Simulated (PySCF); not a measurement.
Choosing a molecule for a target property.

Species are written as SMILES; each is one conformer at its optimised geometry, gas phase, non-relativistic unless stated. Electronic properties by PySCF.

The conformers computed, where there is a choice (atom-mapped SMILES and torsion angles):
- `[CH2:1]=[CH:2][Ge@H:3]([NH2:4])[S:5][GeH3:6]`: C1–C2–Ge3–N4 113°, C2–Ge3–S5–Ge6 -73°, H–N4–Ge3–C2 180°, H–N4–Ge3–C2 -53°
- `[NH2:1][SiH2:2][NH:3][CH:4]=[O:5]`: N1–Si2–N3–C4 60°, Si2–N3–C4–O5 -2°, H–N1–Si2–N3 -67°, H–N1–Si2–N3 71°

Question: Wanted: lowest singlet excitation above 5.3 eV (TDDFT CAM-B3LYP/def2-SVPD) and lowest triplet excitation (Tamm–Dancoff) below 6 eV (TDA CAM-B3LYP/def2-SVPD), at PBE0-D3(BJ)/def2-SVP geometries. Which candidate meets both?
A. `Clc1cc[se]n1`
B. `C=[CH][Ge@H]([NH2])[S][GeH3]`
C. `C[SiH3]`
D. `CC(C)(C)[O][Ti]([Cl])([Cl])[Cl]`

Answer: B. Computed values:
```csv
species,lowest singlet excitation,lowest triplet excitation (Tamm–Dancoff)
CC(C)(C)[O][Ti]([Cl])([Cl])[Cl],4.59 eV,4.40 eV
Clc1cc[se]n1,4.92 eV,3.81 eV
C=[CH][Ge@H]([NH2])[S][GeH3],5.62 eV,4.29 eV
C[SiH3],8.56 eV,8.06 eV
```

Question: Wanted: HOMO–LUMO gap above 11 eV (CAM-B3LYP/def2-SVPD) and electronic spatial extent ⟨r²⟩ about the centre of nuclear charge below 1400 bohr² (CAM-B3LYP/def2-SVPD), at PBE0-D3(BJ)/def2-SVP geometries. Which candidate meets both?
A. `ClC1=N[Se]C=C1`
B. `C(N[SiH2]N)=O`
C. `[SiH3]C`
D. `C=[CH][Ge@H]([NH2])[S][GeH3]`

Answer: C. Computed values:
| species | HOMO–LUMO gap | electronic spatial extent ⟨r²⟩ about the centre of nuclear charge |
| --- | --- | --- |
| ClC1=N[Se]C=C1 | 8.06 eV | 1055 bohr² |
| C=[CH][Ge@H]([NH2])[S][GeH3] | 8.73 eV | 1782 bohr² |
| C(N[SiH2]N)=O | 9.87 eV | 557 bohr² |
| [SiH3]C | 11.76 eV | 181 bohr² |

Question: Wanted: static isotropic polarisability below 70 au (CAM-B3LYP/def2-SVPD) and HOMO energy below -10.5 eV (CAM-B3LYP/def2-SVPD), at PBE0-D3(BJ)/def2-SVP geometries. Which candidate meets both?
A. `C=[CH][Ge@H]([NH2])[S][GeH3]`
B. `C[SiH3]`
C. `[SiH2](N)NC=O`
D. `Clc1cc[se]n1`
E. `CC(C)(C)[O][Ti]([Cl])([Cl])[Cl]`

Answer: B. Computed values:
```
                        species  static isotropic polarisability  HOMO energy
                        C[SiH3]                          43.1 au    -10.64 eV
                  [SiH2](N)NC=O                          57.8 au     -8.97 eV
                   Clc1cc[se]n1                          78.9 au     -8.53 eV
   C=[CH][Ge@H]([NH2])[S][GeH3]                         115.3 au     -8.35 eV
CC(C)(C)[O][Ti]([Cl])([Cl])[Cl]                         132.8 au    -10.35 eV
```

Question: Wanted: vertical ionisation energy between 9.2 eV and 11 eV (ΔSCF CAM-B3LYP/def2-SVPD) and smallest rotational constant below 2 GHz (PBE0-D3(BJ)/def2-SVP), at PBE0-D3(BJ)/def2-SVP geometries. Which candidate meets both?
A. `C=[CH][Ge@H]([NH2])[S][GeH3]`
B. `[SiH3]C`
C. `ClC1=N[Se]C=C1`
D. `C(N[SiH2]N)=O`

Answer: C. Computed values:
```
                     species  vertical ionisation energy  smallest rotational constant
C=[CH][Ge@H]([NH2])[S][GeH3]                     8.98 eV                     0.609 GHz
              ClC1=N[Se]C=C1                     9.37 eV                     0.929 GHz
               C(N[SiH2]N)=O                     9.84 eV                     2.326 GHz
                     [SiH3]C                    11.69 eV                    10.853 GHz
```

Wall-clock times: PBE0-D3(BJ)/def2-SVP geometry optimisation (4 runs, 8 to 15 atoms), 7.8 s to 2.7 min each on one thread; TDDFT CAM-B3LYP/def2-SVPD (5 runs, 8 to 18 atoms), 26 s to 6.3 min each on 1 to 2 threads. They ran on Arm Neoverse V1 or Intel Xeon 6975P-C (where recorded). This isn't a like-for-like benchmark. Some hosts were shared with other jobs.
